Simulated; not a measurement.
Reactions of CH7FGeO2Si (`CO[SiH](F)[O][GeH3]`).

Calculated with an electronic-structure code (gas phase, PBE0-D4/def2-TZVP geometries, no zero-point term in ΔE). CBS: MP2 limit from def2 TZ/QZ plus the TZ coupled-cluster correction, frozen cores. This one scheme is used for every species, atoms too. DFT in def2-TZVPP. B3LYP here is the variant with VWN-RPA as its local correlation; programs differ in this. Open shells (•) are unrestricted, without spin–orbit coupling. Spin–orbit coupling would lower the free atoms: a little for C, F, O, Si; clearly for Ge. def2 core potentials past Kr. For Ge, In outer-core shells are correlated without core-valence functions, so the limit isn't a true one: a few kJ/mol of doubt a bond, and 10 to 20 or more in all where bonds break to atoms. Scalar relativity is left out up to krypton. Each species was taken in one conformer, which may not be the lowest.

```csv
reaction,CCSD(T)/CBS(def2) (kJ/mol)
`CO[SiH](F)[O][GeH3]` + H₂ → `CO[SiH2]F` + `[OH][GeH3]`,?
`CO[SiH](F)[O][GeH3]` + `CO[SiH2]S` → `CO[SiH2]SC` + `O[SiH](F)[O][GeH3]`,-53
`CO[SiH](F)[O][GeH3]` + `C#CCC` → `C#C[SiH](F)OC` + `CC[O][GeH3]`,?
`CO[SiH](F)[O][GeH3]` + `[NH2][In]([F])[F]` → `F[SiH](F)[O][GeH3]` + `C[O][In]([NH2])[F]`,-13
`CO[SiH](F)[O][GeH3]` + `C=N` → `C=[N][GeH3]` + `CO[SiH](O)F`,42
`CO[SiH](F)[O][GeH3]` + `COB(C)O` → `CO[SiH2][O][GeH3]` + `CB(O)OCF`,?
`CO[SiH](F)[O][GeH3]` → C• + F• + Ge• + 7 H• + 2 O• + Si•,4819
`CO[SiH](F)[O][GeH3]` + `BNC` → `B[NH][GeH3]` + `CO[SiH](F)OC`,67
`CO[SiH](F)[O][GeH3]` + `N[SiH](F)F` → `F[SiH](F)[NH][GeH3]` + `CO[SiH](O)F`,29
`CO[SiH](F)[O][GeH3]` + `Cl[SiH2]O[SiH](Cl)Cl` → `CO[SiH](F)O[SiH2]Cl` + `Cl[SiH](Cl)[O][GeH3]`,-5
```

Problem. Fill in the missing values. (An estimate is asked.)

Solution. Computed: `CO[SiH](F)[O][GeH3]` + H₂ → `CO[SiH2]F` + `[OH][GeH3]`: +124.0 kJ/mol; `CO[SiH](F)[O][GeH3]` + `C#CCC` → `C#C[SiH](F)OC` + `CC[O][GeH3]`: +158.3 kJ/mol; `CO[SiH](F)[O][GeH3]` + `COB(C)O` → `CO[SiH2][O][GeH3]` + `CB(O)OCF`: +223.8 kJ/mol.

Largest T1 diagnostic: 0.016, for `[NH2][In]([F])[F]`.

Wall times of runs on species here (2 to 13 atoms): PBE0-D4/def2-TZVPP single point (27 runs), 0.05 to 12 s each on 2 to 4 threads, plus one NVIDIA H100 GPU for 6 of the runs; PBE0-D4/def2-TZVP vibrational analysis (22 runs), 0.15 s to 3.7 min each on 2 to 4 threads, plus one NVIDIA H100 GPU for 4 of the runs. They ran on various AMD EPYC, Arm Neoverse and Intel Xeon processors (where recorded). Some hosts and some GPUs were shared, so the times are rough. The program was a development build.
